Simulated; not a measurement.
Reactions of C$_{2}$H$_{6}$SeSi, SMILES `[SiH3]CC=[Se]`.

Program: an electronic-structure code. Geometries: PBE0-D4/def2-TZVP. ΔE: electronic, gas phase. CBS: MP2 limit from def2 TZ/QZ plus the TZ coupled-cluster correction, frozen cores. This one scheme is used for every species, atoms too. DFT in def2-TZVPP. B3LYP here is the variant with VWN-RPA as its local correlation; programs differ in this. No spin–orbit coupling; open shells (•) take unrestricted orbitals. Spin–orbit coupling would lower the free atoms: a little for C, Si; clearly for Se. For Se outer-core shells are correlated without core-valence functions, so the limit isn't a true one: a few kJ/mol of doubt a bond, and 10 to 20 or more in all where bonds break to atoms. Scalar relativity is left out up to krypton. One conformer a species, not always the lowest. Close contacts that the SMILES don't draw, and that count in the energies: Se···Si 2.70 Å in `C1[SiH2]C[Se]1`.

```tsv
reaction	ωB97M-V (kJ/mol)	B3LYP-D4 (kJ/mol)	CCSD/CBS(def2) (kJ/mol)	MP2/CBS(def2) (kJ/mol)	CCSD(T)/CBS(def2) (kJ/mol)
`[SiH3]CC=[Se]` + `C[SiH](N)S` → `C[SiH](S)N[SiH3]` + `CC=[Se]`	-54	-55	-57	-54	-55
`[SiH3]CC=[Se]` → `[SiH3]C=[Se]` + `[CH2]` (triplet)	465	456	448	477	460
`[SiH3]CC=[Se]` + H–F → `FC=[Se]` + `C[SiH3]`	29	30	45	56	46
`[SiH3]CC=[Se]` + `C=N` → `C=NC[SiH3]` + `C=[Se]`	51	50	50	57	51
`[SiH3]CC=[Se]` → 2 C• + 6 H• + Se• + Si•	3414	3421	3373	3456	3429
`[SiH3]CC=[Se]` → `[SeH]C1C[SiH2]1`	37	56	46	44	49
`[SiH3]CC=[Se]` → `C[SiH]1C[Se]1`	-141	-123	-135	-144	-133
`[SiH3]CC=[Se]` + `N=C(N)[SeH]` → `N=C(N)[Se][SiH3]` + `CC=[Se]`	-58	-58	-61	-63	-61
`[SiH3]CC=[Se]` → `C=C([SiH3])[SeH]`	2	4	4	11	7
`[SiH3]CC=[Se]` → `C1[SiH2]C[Se]1`	-73	-53	-67	-70	-64
```

Largest T1 diagnostic: 0.016, for `[SiH3]CC=[Se]`.

Wall times of runs on species here (2 to 14 atoms): PBE0-D4/def2-TZVPP single point (18 runs), 0.15 to 14 s each on 2 to 4 threads, plus one NVIDIA H100 GPU for one of the runs; CCSD(T)/def2-TZVPP single point (18 runs), 0.25 s to 7.4 min each on 2 to 4 threads, plus one NVIDIA H100 GPU for one of the runs. They ran on various AMD EPYC, Arm Neoverse and Intel Xeon processors (where recorded). Some hosts and some GPUs were shared with other jobs. The program was a development build.
